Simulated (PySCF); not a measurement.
PySCF input file for BHO, SMILES B=O, B3LYP/def2-TZVPD. Geometry optimised at PBE0-D3(BJ)/def2-TZVPD.

```python
import numpy as np
from pyscf import gto, scf, dft, lo
from pyscf.data import radii
from pyscf.prop.polarizability import rks as pol

mol = gto.M(
    atom='''
    H     0.00000000    0.00000000   -1.77366641
    B     0.00000000    0.00000000   -0.60090782
    O     0.00000000    0.00000000    0.59727569
    ''',
    basis='def2-TZVPD',
    charge=0,
    spin=0,
    symmetry=True,
    symmetry_subgroup='C2v',
    max_memory=1600,
    verbose=4,
)
mf = dft.RKS(mol, xc='b3lyp').density_fit(auxbasis='def2-universal-jkfit')
mf.grids.level = 3
mf.conv_tol = 1e-10
mf.max_cycle = 100
mf.kernel()
mf.analyze()

# [left out here: the lines that compute and print the populations, bond orders and multipoles]
```

Log of the run:

```
PySCF version 2.14.0

[INPUT] verbose = 4
[INPUT] num. atoms = 3
[INPUT] num. electrons = 14
[INPUT] charge = 0
[INPUT] spin (= nelec alpha-beta = 2S) = 0
[INPUT] symmetry True subgroup C2v
[INPUT] Mole.unit = angstrom
[INPUT] Symbol           X                Y                Z      unit          X                Y                Z       unit  Magmom
[INPUT]  1 H      0.000000000000   0.000000000000  -1.773666410000 AA    0.000000000000   0.000000000000  -3.351743751241 Bohr   0.0
[INPUT]  2 B      0.000000000000   0.000000000000  -0.600907820000 AA    0.000000000000   0.000000000000  -1.135551205909 Bohr   0.0
[INPUT]  3 O      0.000000000000   0.000000000000   0.597275690000 AA    0.000000000000   0.000000000000   1.128687474961 Bohr   0.0

nuclear repulsion = 21.7076461720785
point group symmetry = Coov, use subgroup C2v
symmetry origin: [0.00000000e+00 0.00000000e+00 1.34980446e-09]
symmetry axis x: [1. 0. 0.]
symmetry axis y: [0. 1. 0.]
symmetry axis z: [0. 0. 1.]
num. orbitals of irrep A1 = 40
num. orbitals of irrep A2 = 8
num. orbitals of irrep B1 = 19
num. orbitals of irrep B2 = 19
number of shells = 32
number of NR pGTOs = 118
number of NR cGTOs = 86
basis = def2-TZVPD
ecp = {}


[settings echo left out]
init E= -100.772792620726
HOMO (A1) = -0.484991918264971  LUMO (B2) = -0.0574619158311528  gap/eV = 11.63368
cycle= 1 E= -100.601942186114  delta_E= 0.171  |g|= 0.89  |ddm|= 1.42
HOMO (A1) = -0.184209506246535  LUMO (A1) = -0.00462510843078334  gap/eV = 4.88674
cycle= 2 E= -99.4959959044271  delta_E= 1.11  |g|= 2.37  |ddm|= 1.56
HOMO (B2) = -0.372446989266977  LUMO (B2) = -0.0123033242781109  gap/eV = 9.80001
cycle= 3 E= -100.756107051441  delta_E= -1.26  |g|= 0.0877  |ddm|= 1.17
HOMO (B2) = -0.377293938153353  LUMO (B1) = -0.0228430214194519  gap/eV = 9.64510
cycle= 4 E= -100.758208133673  delta_E= -0.0021  |g|= 0.0339  |ddm|= 0.102
HOMO (B2) = -0.372461445925866  LUMO (B1) = -0.0174553693128888  gap/eV = 9.66021
cycle= 5 E= -100.758481439524  delta_E= -0.000273  |g|= 0.00694  |ddm|= 0.0284
HOMO (B2) = -0.373906817724772  LUMO (B1) = -0.0176034174629963  gap/eV = 9.69551
cycle= 6 E= -100.758491234169  delta_E= -9.79e-06  |g|= 0.00125  |ddm|= 0.00431
HOMO (B2) = -0.374035667918574  LUMO (B1) = -0.0176485443961144  gap/eV = 9.69779
cycle= 7 E= -100.758491520078  delta_E= -2.86e-07  |g|= 0.000171  |ddm|= 0.000824
HOMO (B2) = -0.374042299857492  LUMO (B2) = -0.017642005120743  gap/eV = 9.69815
cycle= 8 E= -100.758491525973  delta_E= -5.89e-09  |g|= 2.07e-05  |ddm|= 0.000115
HOMO (B2) = -0.374044575789159  LUMO (B2) = -0.0176430477069717  gap/eV = 9.69818
cycle= 9 E= -100.758491526052  delta_E= -7.91e-11  |g|= 3e-07  |ddm|= 1.18e-05
HOMO (B2) = -0.3740446658092  LUMO (B1) = -0.0176430923981568  gap/eV = 9.69818
Extra cycle  E= -100.758491526052  delta_E= 1.99e-13  |g|= 1.07e-07  |ddm|= 7.03e-07
converged SCF energy = -100.758491526052
**** SCF Summaries ****
Total Energy =                        -100.758491526051500
Nuclear Repulsion Energy =              21.707646172078462
One-electron Energy =                 -180.160957814360643
Two-electron Energy =                   57.694820116230694
Two-electron Coulomb Energy =           70.706454086487540
DFT Exchange-Correlation Energy =      -13.011633970256844
HOMO-LUMO gap [eV] =                     9.698180792223258
Wave-function symmetry = A1
occupancy for each irrep:     A1   A2   B1   B2
                               5    0    1    1
**** MO energy ****
MO #1 (A1 #1), energy= -19.1391114230407 occ= 2
MO #2 (A1 #2), energy= -6.79009134167304 occ= 2
MO #3 (A1 #3), energy= -0.999408700732914 occ= 2
MO #4 (A1 #4), energy= -0.497955097786416 occ= 2
MO #5 (A1 #5), energy= -0.425877293379571 occ= 2
MO #6 (B1 #1), energy= -0.3740446658092 occ= 2
MO #7 (B2 #1), energy= -0.3740446658092 occ= 2
MO #8 (B1 #2), energy= -0.0176430923981568 occ= 0
MO #9 (B2 #2), energy= -0.0176430923981567 occ= 0
MO #10 (A1 #6), energy= 0.0044156701740622 occ= 0
MO #11 (A1 #7), energy= 0.021802320009846 occ= 0
MO #12 (B1 #3), energy= 0.0799313005840111 occ= 0
MO #13 (B2 #3), energy= 0.0799313005840083 occ= 0
MO #14 (A1 #8), energy= 0.08133711080011 occ= 0
MO #15 (A2 #1), energy= 0.125178942495211 occ= 0
MO #16 (A1 #9), energy= 0.125179036716499 occ= 0
MO #17 (A1 #10), energy= 0.14623484460078 occ= 0
MO #18 (B1 #4), energy= 0.148149550901191 occ= 0
MO #19 (B2 #4), energy= 0.148149550901191 occ= 0
MO #20 (A1 #11), energy= 0.184712017533715 occ= 0
MO #21 (A1 #12), energy= 0.202799725958408 occ= 0
MO #22 (B1 #5), energy= 0.238562911687207 occ= 0
MO #23 (B2 #5), energy= 0.238562911687212 occ= 0
MO #24 (A1 #13), energy= 0.291377614159629 occ= 0
MO #25 (B1 #6), energy= 0.307963064452807 occ= 0
MO #26 (B2 #6), energy= 0.307963064452806 occ= 0
MO #27 (A1 #14), energy= 0.402795251202111 occ= 0
MO #28 (A2 #2), energy= 0.428485934889558 occ= 0
MO #29 (A1 #15), energy= 0.428485973115304 occ= 0
MO #30 (A1 #16), energy= 0.479663379988803 occ= 0
MO #31 (A1 #17), energy= 0.512453889531741 occ= 0
MO #32 (B1 #7), energy= 0.521314738046043 occ= 0
MO #33 (B2 #7), energy= 0.521314738046035 occ= 0
MO #34 (A2 #3), energy= 0.555344883618082 occ= 0
MO #35 (A1 #18), energy= 0.555344946342981 occ= 0
MO #36 (B1 #8), energy= 0.659904693448549 occ= 0
MO #37 (B2 #8), energy= 0.65990469344855 occ= 0
MO #38 (A1 #19), energy= 0.685272695830836 occ= 0
MO #39 (B1 #9), energy= 0.826725713612903 occ= 0
MO #40 (B2 #9), energy= 0.826725713612906 occ= 0
MO #41 (A1 #20), energy= 0.827086414343661 occ= 0
MO #42 (A1 #21), energy= 1.00035585294892 occ= 0
MO #43 (B1 #10), energy= 1.05851518351291 occ= 0
MO #44 (B2 #10), energy= 1.05851518351292 occ= 0
MO #45 (A1 #22), energy= 1.06369396947165 occ= 0
MO #46 (A1 #23), energy= 1.22579071402257 occ= 0
MO #47 (A1 #24), energy= 1.36694846203735 occ= 0
MO #48 (A2 #4), energy= 1.56541142907795 occ= 0
MO #49 (A1 #25), energy= 1.56541146593931 occ= 0
MO #50 (B1 #11), energy= 1.69825914366318 occ= 0
MO #51 (B2 #11), energy= 1.69825914366318 occ= 0
MO #52 (B1 #12), energy= 1.71484595705115 occ= 0
MO #53 (B2 #12), energy= 1.71484595705115 occ= 0
MO #54 (B1 #13), energy= 1.83565647441057 occ= 0
MO #55 (B2 #13), energy= 1.83565647441057 occ= 0
MO #56 (A1 #26), energy= 1.86858536187763 occ= 0
MO #57 (A1 #27), energy= 1.89396283618062 occ= 0
MO #58 (A2 #5), energy= 1.89396284735564 occ= 0
MO #59 (A2 #6), energy= 2.06593554438634 occ= 0
MO #60 (A1 #28), energy= 2.06593554853514 occ= 0
MO #61 (A1 #29), energy= 2.1820951501084 occ= 0
MO #62 (B1 #14), energy= 2.35868220734641 occ= 0
MO #63 (B2 #14), energy= 2.35868220734641 occ= 0
MO #64 (A1 #30), energy= 2.60062067588738 occ= 0
MO #65 (B1 #15), energy= 2.68138333416114 occ= 0
MO #66 (B2 #15), energy= 2.68138333416115 occ= 0
MO #67 (A1 #31), energy= 3.17738519099654 occ= 0
MO #68 (B1 #16), energy= 3.21400068660028 occ= 0
MO #69 (B2 #16), energy= 3.2140006866003 occ= 0
MO #70 (A1 #32), energy= 3.30398855943346 occ= 0
MO #71 (A1 #33), energy= 3.55685233031145 occ= 0
MO #72 (A1 #34), energy= 4.36735342886348 occ= 0
MO #73 (B1 #17), energy= 5.14838366767944 occ= 0
MO #74 (B2 #17), energy= 5.14838366767943 occ= 0
MO #75 (A2 #7), energy= 5.40291157633619 occ= 0
MO #76 (A1 #35), energy= 5.40291188289699 occ= 0
MO #77 (B1 #18), energy= 5.79454705338436 occ= 0
MO #78 (B2 #18), energy= 5.79454705338437 occ= 0
MO #79 (A1 #36), energy= 6.21428353993137 occ= 0
MO #80 (A1 #37), energy= 6.43193514663755 occ= 0
MO #81 (A2 #8), energy= 6.43197129503848 occ= 0
MO #82 (B1 #19), energy= 6.80233653795736 occ= 0
MO #83 (B2 #19), energy= 6.80233653795736 occ= 0
MO #84 (A1 #38), energy= 7.20693227004005 occ= 0
MO #85 (A1 #39), energy= 14.7561645528895 occ= 0
MO #86 (A1 #40), energy= 43.9764298282408 occ= 0
 ** Mulliken pop on meta-lowdin orthogonal AOs  **
 ** Mulliken pop  **
pop of  0 H 1s            0.93402
pop of  0 H 2s            0.00593
pop of  0 H 3s            0.00201
pop of  0 H 2px           0.00030
pop of  0 H 2py           0.00030
pop of  0 H 2pz           0.00201
pop of  0 H 3px           0.00060
pop of  0 H 3py           0.00060
pop of  0 H 3pz           0.00033
pop of  1 B 1s            1.99968
pop of  1 B 2s            0.80302
pop of  1 B 3s            0.00790
pop of  1 B 4s            0.00017
pop of  1 B 5s            0.00050
pop of  1 B 6s            0.00002
pop of  1 B 2px           0.48799
pop of  1 B 2py           0.48799
pop of  1 B 2pz           0.85149
pop of  1 B 3px           0.00477
pop of  1 B 3py           0.00477
pop of  1 B 3pz           0.02074
pop of  1 B 4px           0.00011
pop of  1 B 4py           0.00011
pop of  1 B 4pz           0.00288
pop of  1 B 3dxy          0.00000
pop of  1 B 3dyz          0.00228
pop of  1 B 3dz^2         0.00136
pop of  1 B 3dxz          0.00228
pop of  1 B 3dx2-y2       0.00000
pop of  1 B 4dxy          0.00000
pop of  1 B 4dyz          0.00050
pop of  1 B 4dz^2         0.00054
pop of  1 B 4dxz          0.00050
pop of  1 B 4dx2-y2       0.00000
pop of  1 B 5dxy          0.00000
pop of  1 B 5dyz          0.00002
pop of  1 B 5dz^2         0.00019
pop of  1 B 5dxz          0.00002
pop of  1 B 5dx2-y2       0.00000
pop of  1 B 4f-3          0.00000
pop of  1 B 4f-2          0.00000
pop of  1 B 4f-1          0.00027
pop of  1 B 4f+0          0.00316
pop of  1 B 4f+1          0.00027
pop of  1 B 4f+2          0.00000
pop of  1 B 4f+3          0.00000
pop of  2 O 1s            1.99994
pop of  2 O 2s            1.61919
pop of  2 O 3s            0.00667
pop of  2 O 4s            0.00112
pop of  2 O 5s            0.00023
pop of  2 O 6s            0.00015
pop of  2 O 2px           1.49835
pop of  2 O 2py           1.49835
pop of  2 O 2pz           1.71948
pop of  2 O 3px           0.00060
pop of  2 O 3py           0.00060
pop of  2 O 3pz           0.00099
pop of  2 O 4px           0.00036
pop of  2 O 4py           0.00036
pop of  2 O 4pz           0.00068
pop of  2 O 5px           0.00023
pop of  2 O 5py           0.00023
pop of  2 O 5pz           0.00060
pop of  2 O 3dxy          0.00000
pop of  2 O 3dyz          0.00291
pop of  2 O 3dz^2         0.01185
pop of  2 O 3dxz          0.00291
pop of  2 O 3dx2-y2       0.00000
pop of  2 O 4dxy          0.00000
pop of  2 O 4dyz          0.00001
pop of  2 O 4dz^2         0.00211
pop of  2 O 4dxz          0.00001
pop of  2 O 4dx2-y2       0.00000
pop of  2 O 5dxy          0.00000
pop of  2 O 5dyz          0.00048
pop of  2 O 5dz^2         0.00008
pop of  2 O 5dxz          0.00048
pop of  2 O 5dx2-y2       0.00000
pop of  2 O 4f-3          0.00000
pop of  2 O 4f-2          0.00000
pop of  2 O 4f-1          0.00022
pop of  2 O 4f+0          0.00095
pop of  2 O 4f+1          0.00022
pop of  2 O 4f+2          0.00000
pop of  2 O 4f+3          0.00000
 [note: PySCF takes these on meta-Lowdin orbitals]
 ** Mulliken atomic charges  **
charge of    0H =      0.05389
charge of    1B =      0.31648
charge of    2O =     -0.37036
Dipole moment(X, Y, Z, Debye):  0.00000,  0.00000, -2.77970
Mulliken charges [ 0.0431  0.2497 -0.2928] spin [0. 0. 0.]
lowdin charges [ 0.0411 -0.1098  0.0687] spin [0. 0. 0.]
meta_lowdin charges [ 0.0539  0.3165 -0.3704] spin [0. 0. 0.]
IAO charges [ 0.0427  0.3549 -0.3976] spin [0. 0. 0.]
bond order H1-B2: Mayer 0.992, Wiberg (Lowdin) 0.883
bond order H1-O3: Mayer 0.073, Wiberg (Lowdin) 0.278
bond order B2-O3: Mayer 2.280, Wiberg (Lowdin) 3.214
dipole / D [ 0.      0.     -2.7797] traceless quadrupole (Buckingham) / D A [[-0.1108  0.      0.    ]
 [ 0.     -0.1108  0.    ]
 [ 0.      0.      0.2216]]
ESP charges [ 0.03    0.4257 -0.4557]
Isotropic polarizability 16.9237161279
Polarizability anisotropy 6.93945813961
```

The run converged.

Cost: around 2.4 core-seconds (rough).
